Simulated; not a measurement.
Minus the highest occupied eigenvalue as an estimate of the ionisation energy, Rh20+ to Rh39+. The LB94 potential has the -1/r tail that LDA and GGA lack but no energy functional. All-electron calculation, Dirac Kohn-Sham, LB94 model potential, spin-unpolarised, spherical densities, finite nucleus; open shells fill j = l - 1/2 first; Fermi nuclear charge, rms radius 4.4945 fm. Program: a radial shooting solver on a logarithmic mesh with Libxc functionals.

| species | configuration | HOMO | -e(HOMO) (eV) | <r> (bohr) | IE, NIST (eV) | kind |
|---|---|---|---|---|---|---|
| Rh20+ | [Ar] 3d7 | 3d5/2 | 916.66 | 0.344 | 921 | theory |
| Rh21+ | [Ar] 3d6 | 3d5/2 | 981.28 | 0.338 | 984 | theory |
| Rh22+ | [Ar] 3d5 | 3d5/2 | 1047.5 | 0.333 | 1061 | theory |
| Rh23+ | [Ar] 3d4 | 3d3/2 | 1121.8 | 0.325 | 1131 | theory |
| Rh24+ | [Ar] 3d3 | 3d3/2 | 1191.6 | 0.320 | 1202 | theory |
| Rh25+ | [Ar] 3d2 | 3d3/2 | 1263.0 | 0.315 | 1274 | theory |
| Rh26+ | [Ar] 3d1 | 3d3/2 | 1335.8 | 0.310 | 1344 | theory |
| Rh27+ | [Ar] | 3p3/2 | 1540.3 | 0.348 | 1544 | semi-emp. |
| Rh28+ | [Ne] 3s2 3p5 | 3p3/2 | 1607.1 | 0.345 | 1605 | semi-emp. |
| Rh29+ | [Ne] 3s2 3p4 | 3p3/2 | 1674.8 | 0.341 | 1678 | semi-emp. |
| Rh30+ | [Ne] 3s2 3p3 | 3p3/2 | 1743.3 | 0.338 | 1763 | semi-emp. |
| Rh31+ | [Ne] 3s2 3p2 | 3p1/2 | 1849.1 | 0.328 | 1851 | semi-emp. |
| Rh32+ | [Ne] 3s2 3p1 | 3p1/2 | 1920.7 | 0.324 | 1903 | semi-emp. |
| Rh33+ | [Ne] 3s2 | 3s1/2 | 2067.2 | 0.338 | 2063 | semi-emp. |
| Rh34+ | [Ne] 3s1 | 3s1/2 | 2136.9 | 0.335 | 2129.2 | semi-emp. |
| Rh35+ | [Ne] | 2p3/2 | 4985.2 | 0.122 | 5018 | semi-emp. |
| Rh36+ | [He] 2s2 2p5 | 2p3/2 | 5176.1 | 0.121 | 5203 | semi-emp. |
| Rh37+ | [He] 2s2 2p4 | 2p3/2 | 5369.5 | 0.120 | 5406 | semi-emp. |
| Rh38+ | [He] 2s2 2p3 | 2p3/2 | 5565.1 | 0.119 | 5600 | semi-emp. |
| Rh39+ | [He] 2s2 2p2 | 2p1/2 | 5929.8 | 0.113 | 5940 | semi-emp. |

Reference values: NIST Atomic Spectra Database (exp. = measured, semi-emp. = semi-empirical, theory = theoretical value adopted there). Spin polarisation and multiplet splitting are left out.

Beside tabulated values, note that spin-unpolarised runs miss the spin-polarisation part of the exchange energy of open shells.

Cost: 20 timed runs behind this took 0.02 to 0.06 s of wall time each (median 0.04 s), on one thread (processor not recorded).
